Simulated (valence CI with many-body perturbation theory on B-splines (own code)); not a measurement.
## Forbidden lines of Ac LXXXII

Level of theory: relativistic CI+MBPT: six valence electrons over a frozen Dirac-Fock core [He], a basis of 9 s, 9 p, 8 d, 6 f, 3 g, 1 h functions for each j, with the one-electron correlation potential Σ1 (screened to all orders), the two-electron term Σ2, the three-electron term Σ3, Breit, model QED; selected single and double excitations, second order for the rest, scaled by the run's own slope (own B-spline code, finite nucleus).

The last digits are not significant, and no measured levels were compared; by estimate large intervals hold to a few tenths of a per cent, small ones and those within an open d or f shell to about a per cent. Among the levels kept, up to 1900 cm⁻¹ of a level comes from second order outside the variational space, and about a tenth of that is noise between levels of different J, which matters for small intervals.

Lines 1 to 45 of 45 in falling wavelength, among levels below 16701 eV, chosen from the decays that carry over 1 % of a level's rate. Wavelengths and rates use the calculated energies. Electric multipoles are in the length gauge with retardation, E1 and E2 with the static RPA response of the core. M1 uses the relativistic operator with retardation. Weak lines are less certain than strong ones. Lines between different terms over intervals too small for the method are left out, as are lines whose strength nearly cancels. The highest levels of a list are the least certain.

Levels are named by their leading jj configuration (3d3/2^4 stands for four electrons in 3d with j = 3/2), which in mixed levels can hold well under half, so a name can repeat and another be missing. Letters in brackets count levels of one name in rising energy.

```
λ vac (Å)                               Upper                           Lower  Type   A (s⁻¹)  Branch %
    153.0          (2s^2 2p1/2^2 2p3/2^2) J=0      (2s^2 2p1/2^2 2p3/2^2) J=2    E2  1.58e+02     100.0
    3.790            (2s^2 2p1/2 2p3/2^3) J=1      (2s^2 2p1/2^2 2p3/2^2) J=0    M1  1.03e+11      27.1
    3.721  (2s^2 2p1/2 2p3/2^2 3p1/2) J=1 [a]  (2s^2 2p1/2^2 2p3/2 3p1/2) J=2    M1  5.45e+10       2.0
    3.720  (2s^2 2p1/2 2p3/2^2 3p1/2) J=1 [a]  (2s^2 2p1/2^2 2p3/2 3p1/2) J=1    M1  2.71e+11      10.2
    3.712  (2s^2 2p1/2 2p3/2^2 3p1/2) J=2 [a]  (2s^2 2p1/2^2 2p3/2 3p1/2) J=2    M1  2.51e+11       5.7
    3.698            (2s^2 2p1/2 2p3/2^3) J=1      (2s^2 2p1/2^2 2p3/2^2) J=2    M1  2.74e+11      72.0
    3.679            (2s^2 2p1/2 2p3/2^3) J=2      (2s^2 2p1/2^2 2p3/2^2) J=2    M1  1.63e+11      96.5
    3.679            (2s^2 2p1/2 2p3/2^3) J=2      (2s^2 2p1/2^2 2p3/2^2) J=2    E2  4.71e+09       2.8
    3.650                  (2s^2 2p3/2^4) J=0        (2s^2 2p1/2 2p3/2^3) J=2    E2  1.42e+10       1.2
    3.631                  (2s^2 2p3/2^4) J=0        (2s^2 2p1/2 2p3/2^3) J=1    M1  6.76e+11      57.7
    3.631  (2s^2 2p1/2 2p3/2^2 3p1/2) J=2 [b]  (2s^2 2p1/2^2 2p3/2 3p1/2) J=1    M1  8.09e+10       1.1
    3.618  (2s^2 2p1/2 2p3/2^2 3p1/2) J=1 [b]  (2s^2 2p1/2^2 2p3/2 3p1/2) J=2    M1  1.43e+11       2.9
    3.547      (2s^2 2p1/2 2p3/2^2 3p1/2) J=0  (2s^2 2p1/2^2 2p3/2 3p1/2) J=1    M1  1.75e+11       2.3
   0.9869      (2s^2 2p1/2^2 2p3/2 3p1/2) J=1      (2s^2 2p1/2^2 2p3/2^2) J=0    M1  1.26e+11       2.7
   0.9869      (2s^2 2p1/2^2 2p3/2 3p1/2) J=2      (2s^2 2p1/2^2 2p3/2^2) J=0    E2  1.55e+12      20.8
   0.9835  (2s^2 2p1/2 2p3/2^2 3p1/2) J=1 [a]        (2s^2 2p1/2 2p3/2^3) J=2    E2  8.07e+11      30.3
   0.9835  (2s^2 2p1/2 2p3/2^2 3p1/2) J=1 [a]        (2s^2 2p1/2 2p3/2^3) J=2    M1  6.47e+10       2.4
   0.9830  (2s^2 2p1/2 2p3/2^2 3p1/2) J=2 [a]        (2s^2 2p1/2 2p3/2^3) J=2    M1  2.15e+11       4.8
   0.9830  (2s^2 2p1/2 2p3/2^2 3p1/2) J=2 [a]        (2s^2 2p1/2 2p3/2^3) J=2    E2  5.04e+10       1.1
   0.9822  (2s^2 2p1/2 2p3/2^2 3p1/2) J=1 [a]        (2s^2 2p1/2 2p3/2^3) J=1    E2  8.07e+11      30.3
   0.9822  (2s^2 2p1/2 2p3/2^2 3p1/2) J=1 [a]        (2s^2 2p1/2 2p3/2^3) J=1    M1  3.26e+11      12.2
   0.9818      (2s^2 2p1/2 2p3/2^2 3p1/2) J=3        (2s^2 2p1/2 2p3/2^3) J=2    E2  4.78e+12      80.8
   0.9818      (2s^2 2p1/2 2p3/2^2 3p1/2) J=3        (2s^2 2p1/2 2p3/2^3) J=2    M1  6.54e+10       1.1
   0.9816  (2s^2 2p1/2 2p3/2^2 3p1/2) J=2 [a]        (2s^2 2p1/2 2p3/2^3) J=1    E2  3.69e+12      83.1
   0.9806      (2s^2 2p1/2^2 2p3/2 3p1/2) J=1      (2s^2 2p1/2^2 2p3/2^2) J=2    E2  4.06e+12      88.3
   0.9806      (2s^2 2p1/2^2 2p3/2 3p1/2) J=1      (2s^2 2p1/2^2 2p3/2^2) J=2    M1  3.24e+11       7.0
   0.9806      (2s^2 2p1/2^2 2p3/2 3p1/2) J=2      (2s^2 2p1/2^2 2p3/2^2) J=2    E2  5.61e+12      75.7
   0.9806      (2s^2 2p1/2^2 2p3/2 3p1/2) J=2      (2s^2 2p1/2^2 2p3/2^2) J=2    M1  1.95e+11       2.6
   0.9805      (2s^2 2p1/2 2p3/2^2 3p1/2) J=3        (2s^2 2p1/2 2p3/2^3) J=1    E2  7.98e+11      13.5
   0.9772  (2s^2 2p1/2 2p3/2^2 3p1/2) J=2 [b]        (2s^2 2p1/2 2p3/2^3) J=2    E2  2.74e+12      36.2
   0.9772  (2s^2 2p1/2 2p3/2^2 3p1/2) J=2 [b]        (2s^2 2p1/2 2p3/2^3) J=2    M1  1.40e+11       1.9
   0.9762  (2s^2 2p1/2 2p3/2^2 3p1/2) J=1 [b]        (2s^2 2p1/2 2p3/2^3) J=2    E2  2.08e+12      42.7
   0.9762  (2s^2 2p1/2 2p3/2^2 3p1/2) J=1 [b]        (2s^2 2p1/2 2p3/2^3) J=2    M1  1.68e+11       3.4
   0.9760      (2s 2p1/2^2 2p3/2^2 3p1/2) J=0        (2s 2p1/2^2 2p3/2^3) J=2    E2  4.14e+12       5.6
   0.9758  (2s^2 2p1/2 2p3/2^2 3p1/2) J=2 [b]        (2s^2 2p1/2 2p3/2^3) J=1    E2  6.92e+11       9.1
   0.9758  (2s^2 2p1/2 2p3/2^2 3p1/2) J=2 [b]        (2s^2 2p1/2 2p3/2^3) J=1    M1  9.29e+10       1.2
   0.9748  (2s^2 2p1/2 2p3/2^2 3p1/2) J=1 [b]        (2s^2 2p1/2 2p3/2^3) J=1    E2  2.08e+12      42.8
   0.9710      (2s^2 2p1/2 2p3/2^2 3p1/2) J=0        (2s^2 2p1/2 2p3/2^3) J=2    E2  4.15e+12      55.6
   0.9697      (2s^2 2p1/2 2p3/2^2 3p1/2) J=0        (2s^2 2p1/2 2p3/2^3) J=1    M1  1.95e+11       2.6
   0.9140      (2s^2 2p1/2^2 2p3/2 3p3/2) J=2      (2s^2 2p1/2^2 2p3/2^2) J=0    E2  1.66e+12      13.0
   0.9111      (2s^2 2p1/2^2 2p3/2 3p3/2) J=3      (2s^2 2p1/2^2 2p3/2^2) J=2    E2  3.27e+12      24.6
   0.9111      (2s^2 2p1/2^2 2p3/2 3p3/2) J=1      (2s^2 2p1/2^2 2p3/2^2) J=2    E2  3.28e+12      24.9
   0.9063      (2s^2 2p1/2^2 2p3/2 3p3/2) J=0      (2s^2 2p1/2^2 2p3/2^2) J=2    E2  8.34e+12      40.4
   0.8865      (2s^2 2p1/2^2 2p3/2 3d5/2) J=4      (2s^2 2p1/2^2 2p3/2^2) J=2    M2  3.22e+11      47.7
   0.8865      (2s^2 2p1/2^2 2p3/2 3d5/2) J=4      (2s^2 2p1/2^2 2p3/2^2) J=2    E3  2.44e+10       3.6
```

Timing: the calculation behind this needed 4 min of wall time on one thread of Intel Xeon at 2.3 GHz. The host was shared with other jobs, which can slow a run.
